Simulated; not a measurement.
Species: Sr2+. Configuration: [Ar] 3d10 4s1 4p6 4f1 (not the ground configuration). All-electron calculation, Dirac Kohn-Sham, PBE, spin-unpolarised, spherical densities, finite nucleus; open shells fill j = l - 1/2 first; Fermi nuclear charge, rms radius 4.224 fm. Program: a radial shooting solver on a logarithmic mesh with Libxc functionals.

Normalised radial functions P(r) = r R(r) (large component), r in bohr:

r,3p3/2,3d5/2,4f5/2
0.001319,0.0011,0.0000,0.0000
0.002081,0.0028,0.0000,0.0000
0.003258,0.0066,0.0000,0.0000
0.00514,0.0156,0.0001,0.0000
0.008045,0.0359,0.0005,0.0000
0.01269,0.0811,0.0019,0.0000
0.01987,0.1717,0.0065,0.0000
0.03134,0.3401,0.0222,0.0000
0.04945,0.5905,0.0702,0.0000
0.0774,0.8158,0.1961,0.0001
0.1221,0.7191,0.4777,0.0004
0.1911,-0.0248,0.9246,0.0016
0.3016,-1.1398,1.3497,0.0053
0.472,-1.5169,1.3458,0.0149
0.7447,-0.8582,0.8317,0.0382
1.175,-0.1939,0.2761,0.0899
1.839,-0.0135,0.0396,0.1854
2.902,-0.0001,0.0014,0.3288
4.542,0.0000,0.0000,0.4517
7.165,0.0000,0.0000,0.3370
11.22,0.0000,0.0000,0.0830
17.69,0.0000,0.0000,0.0035

3p3/2: eigenvalue -278.69 eV, 1 radial node at r = 0.189 bohr, <r> = 0.501 bohr, 90 % of the charge inside 0.761 bohr. 3d5/2: eigenvalue -153.19 eV, 0 radial nodes, <r> = 0.499 bohr, 90 % of the charge inside 0.807 bohr. 4f5/2: eigenvalue -6.324 eV, 0 radial nodes, <r> = 5.42 bohr, 90 % of the charge inside 8.04 bohr.

Cost: the run behind this took 0.18 s on one thread (processor not recorded).
